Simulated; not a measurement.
Values are calculated unless marked as measured or tabulated.
The thallium ion Tl2+, 79 electrons, occupied as [Xe] 4f14 5d10 6s0.75 7s0.25 (fractional occupations, a model configuration). Code: a radial shooting solver on a logarithmic mesh with Libxc functionals. Model: Dirac Kohn-Sham, LDA (Slater exchange, Perdew-Wang correlation), spin-unpolarised, spherical densities, point nucleus.

Normalised radial functions P(r) = r R(r) (large component), r in bohr:

r	5d5/2
0.001385	0.0000
0.002239	0.0001
0.003647	0.0002
0.005894	0.0009
0.009602	0.0036
0.01552	0.0125
0.02528	0.0407
0.04085	0.1116
0.06655	0.2399
0.1076	0.3176
0.1752	0.0721
0.2831	-0.4062
0.4613	-0.2555
0.7454	0.5907
1.205	0.9398
1.962	0.5460
3.172	0.1387
5.167	0.0105
8.35	0.0001
13.6	0.0000

5d5/2: eigenvalue -33.791 eV, 2 radial nodes at r = 0.188, 0.541 bohr, <r> = 1.38 bohr, 90 % of the charge inside 2.10 bohr.

Cost: the run behind this took 0.2 s (wall time) on one thread of Arm Neoverse V2. The host was shared with other jobs, which can slow a run.
